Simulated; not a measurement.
Reactions of `CC(C)(C)S`.

Calculated with an electronic-structure code (gas phase, PBE0-D4/def2-TZVP geometries, no zero-point term in ΔE). CCSD(T)/CBS adds triple-zeta CCSD(T) − MP2 to the extrapolated MP2 energy (def2 sets, frozen cores). This one scheme is used for every species. Functionals use def2-TZVPP. No spin–orbit coupling; open shells (•) take unrestricted orbitals. def2 core potentials past Kr. For Ga, Se, Zr outer-core shells are correlated without core-valence functions, which leaves a few kJ/mol of doubt a bond. Scalar relativity is left out up to krypton. One conformer a species, not always the lowest.

```json
{"reaction": "`CC(C)(C)S` + `[OH][Ga]([Cl])[Cl]` → `CC(C)(C)[O][Ga]([Cl])[Cl]` + H₂S", "HF/CBS(def2) (kJ/mol)": "15", "PBE-D4 (kJ/mol)": "19", "CCSD/CBS(def2) (kJ/mol)": "19", "CCSD(T)/CBS(def2) (kJ/mol)": "19"}
{"reaction": "`CC(C)(C)S` → `CCSCC`", "HF/CBS(def2) (kJ/mol)": "10", "PBE-D4 (kJ/mol)": "11", "CCSD/CBS(def2) (kJ/mol)": "19", "CCSD(T)/CBS(def2) (kJ/mol)": "20"}
{"reaction": "`CC(C)(C)S` + `C#C[SeH]` → `C#C[Se]C` + `CC(C)S`", "HF/CBS(def2) (kJ/mol)": "-7", "PBE-D4 (kJ/mol)": "-4", "CCSD/CBS(def2) (kJ/mol)": "2", "CCSD(T)/CBS(def2) (kJ/mol)": "3"}
{"reaction": "`CC(C)(C)S` + H–F → `CC(C)(F)S` + CH₄", "HF/CBS(def2) (kJ/mol)": "4", "PBE-D4 (kJ/mol)": "17", "CCSD/CBS(def2) (kJ/mol)": "31", "CCSD(T)/CBS(def2) (kJ/mol)": "34"}
{"reaction": "`CC(C)(C)S` + `OC1=NCN1` → `CN1CN=C1O` + `CC(C)S`", "HF/CBS(def2) (kJ/mol)": "15", "PBE-D4 (kJ/mol)": "22", "CCSD/CBS(def2) (kJ/mol)": "28", "CCSD(T)/CBS(def2) (kJ/mol)": "29"}
{"reaction": "`CC(C)(C)S` + H₂ → `CC(C)S` + CH₄", "HF/CBS(def2) (kJ/mol)": "-87", "PBE-D4 (kJ/mol)": "-61", "CCSD/CBS(def2) (kJ/mol)": "-63", "CCSD(T)/CBS(def2) (kJ/mol)": "-57"}
{"reaction": "`CC(C)(C)S` + `[NH2][Zr]([F])([F])[F]` → `CC(C)(C)[NH][Zr]([F])([F])[F]` + H₂S", "HF/CBS(def2) (kJ/mol)": "12", "PBE-D4 (kJ/mol)": "7", "CCSD/CBS(def2) (kJ/mol)": "4", "CCSD(T)/CBS(def2) (kJ/mol)": "3"}
{"reaction": "`CC(C)(C)S` + `CCCO` → `CCC(C)O` + `CC(C)S`", "HF/CBS(def2) (kJ/mol)": "-11", "PBE-D4 (kJ/mol)": "-9", "CCSD/CBS(def2) (kJ/mol)": "-7", "CCSD(T)/CBS(def2) (kJ/mol)": "-6"}
{"reaction": "`CC(C)(C)S` → `C[C](C)C`• + `[SH]`•", "HF/CBS(def2) (kJ/mol)": "173", "PBE-D4 (kJ/mol)": "310", "CCSD/CBS(def2) (kJ/mol)": "310", "CCSD(T)/CBS(def2) (kJ/mol)": "326"}
{"reaction": "`CC(C)(C)S` → `CC(C)CS`", "HF/CBS(def2) (kJ/mol)": "2", "PBE-D4 (kJ/mol)": "7", "CCSD/CBS(def2) (kJ/mol)": "9", "CCSD(T)/CBS(def2) (kJ/mol)": "11"}
```

Largest T1 diagnostic: 0.017, for `[NH2][Zr]([F])([F])[F]`.

Wall-clock times of runs on species here (2 to 19 atoms): PBE-D4/def2-TZVPP single point (21 runs), 0.1 to 24 s each on 2 to 5 threads, plus one NVIDIA H100 GPU for 3 of the runs; PBE0-D4/def2-TZVPP single point (21 runs), 0.05 to 17 s each on 2 to 5 threads, plus one NVIDIA H100 GPU for 3 of the runs; PBE0-D4/def2-TZVP relaxation (21 runs), 0.15 to 58 s each on 2 to 5 threads, plus one NVIDIA H100 GPU for 3 of the runs; CCSD(T)/def2-TZVPP single point (21 runs), 0.1 s to 12 min each on 2 to 5 threads, plus one NVIDIA H100 GPU for 3 of the runs; PBE0-D4/def2-TZVP vibrational analysis (17 runs), 0.15 s to 5.1 min each on 2 to 4 threads. They ran on various AMD EPYC, Arm Neoverse and Intel Xeon processors (where recorded). Some hosts and some GPUs were shared, so the times are rough. The program was a development build.
